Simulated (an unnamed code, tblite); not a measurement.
Cost and result up the ladder for C12H8BrI (relaxed from a model of dibenziodolium bromide, whose bonding it doesn't keep) (22 atoms). Charge 0, multiplicity 1. Geometry: PBE-D4/def2-SVP.

```tsv
atom	x (Å)	y (Å)	z (Å)
Br1	2.7161	-1.0146	-0.3033
C2	0.2971	2.0923	2.8903
C3	-0.1382	0.7659	3.0300
C4	-0.2610	-0.0498	1.8974
C5	0.0469	0.4352	0.6087
C6	0.4725	1.7767	0.4928
C7	0.6029	2.6031	1.6198
I8	0.9293	2.5882	-1.4151
C9	0.9974	-1.1786	-1.1058
C10	0.8532	-2.0102	-2.2266
C11	-0.4063	-2.1439	-2.8287
C12	-1.5126	-1.4553	-2.3083
C13	-1.3536	-0.6248	-1.1906
C14	-0.0963	-0.4616	-0.5733
H15	0.3980	2.7420	3.7734
H16	-0.3798	0.3628	4.0252
H17	-0.5921	-1.0948	1.9978
H18	0.9351	3.6447	1.5038
H19	1.7266	-2.5497	-2.6196
H20	-0.5200	-2.7975	-3.7072
H21	-2.5025	-1.5598	-2.7778
H22	-2.2126	-0.0701	-0.7830
```

The unnamed code on 4 threads of AMD EPYC 9R45 on a shared host; xTB runs through tblite on one thread. Times are rough, summed over both states, and most runs start from the orbitals of an earlier one. PBE0-D4/def2-SVP serves as the yardstick here, not as an exact answer. The other state is a triplet.

In the def2 sets I takes a core potential; there is no spin–orbit coupling. The xTB rows come from tblite. HOMO above LUMO, or a gap near zero within one spin, warns that the state may not be the lowest or that an electron is smeared out.

xTB has no spin-polarisation term.

| level | functions | vertical triplet (eV) | difference from PBE0-D4/def2-SVP (eV) | remarks |
| --- | --- | --- | --- | --- |
| GFN2-xTB | 74 | 4.02 | -0.13 | – |
| PBE0-D4/def2-SVP | 266 | 4.15 | 0.00 | – |
| GFN1-xTB | 82 | 3.90 | -0.25 | – |
| PBE-D4/def2-SVP | 266 | 3.94 | -0.21 | gap within one spin near zero (triplet) |

Task: Estimate how long each takes.

Result: PBE-D4/def2-SVP 15 s; PBE0-D4/def2-SVP 19 s. On shared hardware such times vary by a factor of up to 3.
